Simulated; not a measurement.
A set of 12 reactions (redistribution), with CCSD(T)/CBS values in kJ/mol:

| reaction | ΔE |
| --- | --- |
| `[SiH3][CH]1[NH][GeH2]1` + `CB/C=C/O` → `CB/C=C/[SiH3]` + `O[CH]1[NH][GeH2]1` | 62.3 |
| `F[SiH2][CH](F)[SnH3]` + `CCO[SiH3]` → `CC[O][SnH3]` + `F[SiH2]C(F)[SiH3]` | 59.3 |
| `BN([SiH3])[SiH2]F` + `C=C[SiH](F)O[SiH3]` → `BO[SiH](F)C=C` + `F[SiH2]N([SiH3])[SiH3]` | 34.3 |
| `[Cl][Zn][Cl]` + `[F][GaH][SiH3]` → `[F][Zn][Cl]` + `[SiH3][GaH][Cl]` | 30.3 |
| `C[SiH2]N[SiH3]` + `[OH][Al]([F])[CH2]Cl` → `C[SiH2]N[SiH2]Cl` + `[CH3][Al]([OH])[F]` | -192.9 |
| `[CH3][Sn][OH]` + `[Cl][Al]([Br])[Br]` → `[CH3][Sn][Br]` + `[OH][Al]([Cl])[Br]` | -65.5 |
| `[OH][AlH][SiH3]` + `COB(O)S` → `[SiH3][AlH][SH]` + `COB(O)O` | -45.1 |
| `C[CH](C)[Sn][OH]` + `BCCl` → `[OH][Sn][Cl]` + `BCC(C)C` | -209.1 |
| `C[Se][Hf]([Cl])([Cl])[Cl]` + `C[BH][AlH2]` → `[CH3][Hf]([Cl])([Cl])[Cl]` + `C[Se][BH][AlH2]` | 19.6 |
| `CO[SiH](C)[SeH]` + `BCS` → `C[SiH](S)[SeH]` + `BCOC` | 67.8 |
| `Cl[SiH2]Cl` + `C=C[CH2][SnH3]` → `C=C[SiH2]Cl` + `Cl[CH2][SnH3]` | 137.0 |
| `[OH][Mg][OH]` + `N[Si]1(F)C=N1` → `[NH2][Mg][OH]` + `O[Si]1(F)C=N1` | 31.0 |

Isolated molecules relaxed with PBE0-D4/def2-TZVP; ΔE leaves out vibrations. CCSD(T)/CBS is the MP2 limit (def2-TZVPP, def2-QZVPP) plus CCSD(T) − MP2 in def2-TZVPP, frozen cores. This one scheme is used for every species. Double bonds are as drawn, so ΔE can hold a change between cis and trans. DFT in def2-TZVPP. B3LYP here is the variant with VWN-RPA as its local correlation; programs differ in this. Elements past krypton have def2 core potentials. For Br, Ga, Ge, Hf, Mg, Se, Sn outer-core shells are correlated without core-valence functions, which leaves a few kJ/mol of doubt a bond. Scalar relativity is left out up to krypton. Each species was taken in one conformer, which may not be the lowest. Close contacts that the SMILES don't draw, and that count in the energies: Cl···Al 2.59 Å in `[OH][Al]([F])[CH2]Cl`.

Question: Give the mean, mean absolute and largest difference (level minus CCSD(T)/CBS, kJ/mol) for: r2SCAN-D4, PBE0-D4, B3LYP-D4, ωB97M-V, B2PLYP, PBE, r2SCAN, PBE0, B3LYP, HF/def2-TZVPP, SCS-MP2/def2-TZVPP, CCSD/def2-TZVPP, SCS-MP2/def2-QZVPP, HF/CBS(def2). (Best estimate.)

Answer: the program gave:
```csv
level,mean,mean absolute,largest
r2SCAN-D4,-1.9,3.1,-8.2
PBE0-D4,-2.0,2.8,-10.6
B3LYP-D4,-3.0,4.3,-31.7
ωB97M-V,-1.8,2.9,-17.3
B2PLYP,-1.2,2.8,-14.7
PBE,-3.4,5.5,-16.2
r2SCAN,-1.9,3.2,-8.1
PBE0,-2.4,3.4,-11.1
B3LYP,-3.6,5.2,-31.3
HF/def2-TZVPP,-4.6,9.9,-36.4
SCS-MP2/def2-TZVPP,2.0,2.6,5.8
CCSD/def2-TZVPP,-0.1,2.4,4.6
SCS-MP2/def2-QZVPP,1.8,2.3,6.3
HF/CBS(def2),-4.6,10.0,-35.6
```

The largest T1 diagnostic in the set is 0.017, for `[OH][Sn][Cl]` (customary mark 0.02).

CCSD(T)/CBS is a level of theory with its own doubt, and the functionals carry their triple-zeta basis error, so these figures describe this set and don't rank the functionals.

Wall-clock times of runs on species here (3 to 16 atoms): PBE0-D4/def2-TZVPP single point (48 runs), 0.6 to 67 s each on 2 to 8 threads, plus one NVIDIA H100 GPU for 2 of the runs; B97M-V/def2-TZVPP single point (38 runs), 1.8 s to 3.9 min each on 2 to 8 threads, plus one NVIDIA H100 GPU for one of the runs; CCSD(T)/def2-QZVPP single point (6 runs), 8.5 to 85 s each on 2 to 4 threads, plus one NVIDIA H100 GPU for 4 of the runs; CCSD(T)/def2-TZVPP single point (46 runs), 4.6 s to 16 min each on 2 to 8 threads, plus one NVIDIA H100 GPU for 8 of the runs. They ran on various AMD EPYC, Arm Neoverse and Intel Xeon processors (where recorded). Some hosts and some GPUs were shared, so the times are rough. The program was a development build.
